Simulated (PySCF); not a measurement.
Geometry (Å), atoms numbered from 1 in this order:
```xyz
24

Al    0.127    1.238   -0.783
C    -0.590    1.218   -2.596
C     1.000    2.737    0.109
N    -1.189    0.414    0.465
C    -2.250    0.811    0.905
S    -3.616    1.322    1.468
Al   -0.141   -1.252    0.778
C     0.580   -1.227    2.589
C    -1.026   -2.740   -0.121
N     1.177   -0.424   -0.469
C     2.253   -0.802   -0.890
S     3.636   -1.288   -1.431
H    -1.379    1.979   -2.721
H     0.191    1.441   -3.342
H    -1.030    0.242   -2.859
H     1.900    3.064   -0.438
H     0.329    3.610    0.177
H     1.311    2.480    1.135
H     1.376   -1.980    2.718
H     1.012   -0.245    2.844
H    -0.199   -1.449    3.338
H    -1.929   -3.062    0.424
H    -1.336   -2.471   -1.144
H    -0.364   -3.618   -0.196
```

- GIAO B3LYP/pcSseg-1 (pcSseg-2 on Al) shieldings
- PBE0-D3(BJ)/def2-SVP geometry
- run in PySCF
- no relativistic terms, isolated molecule, fast rotation and ring inversion assumed for equivalent nuclei, one conformer

Scale: ¹³C (σref 179.24), ¹H (σref 31.38) vs TMS; [Al(H2O)6]3+ for ²⁷Al (σref 571.15); ¹⁵N (σref 263.54) against NH3; CS2 for ³³S (σref 485.41) (reference shieldings calculated alike).

| atoms | nucleus | count | δ (ppm) |
| --- | --- | --- | --- |
| H13/H14/H15/H16/H17/H18/H19/H20/H21/H22/H23/H24 | ¹H | 12 | ? |
| S6/S12 | ³³S | 2 | -178 |
| C5/C11 | ¹³C | 2 | 174.1 |
| Al1/Al7 | ²⁷Al | 2 | 180.3 |
| C2/C3/C8/C9 | ¹³C | 4 | ? |
| N4/N10 | ¹⁵N | 2 | 142.2 |

Task: Complete the table.

Result: 
- C2/C3/C8/C9: -10.8 ppm, carbon bonded to Al, 3 H
- H13/H14/H15/H16/H17/H18/H19/H20/H21/H22/H23/H24: -0.39 ppm, hydrogen on a carbon bonded to Al

Shifts are as computed, not scaled to solution data. Of 1328 compounds with measured shifts, 309 miss one by over three times the rms of a fit or turn the order of signals round; such compounds aren't used in these exercises. Signals without a measured value on file couldn't be tested in this way. Experimental scales use liquid or dissolved standards, which lie at an offset from isolated NH3 (liquid NH3: subtract about 20 ppm).

Run time: the B3LYP/pcSseg-1 Al:pcSseg-2 NMR shielding run behind this (24 atoms in its input) took 43 s on 2 threads of Intel Xeon 6975P-C, with a peak memory of 3 GiB. The host was shared with other jobs, which can slow a run.
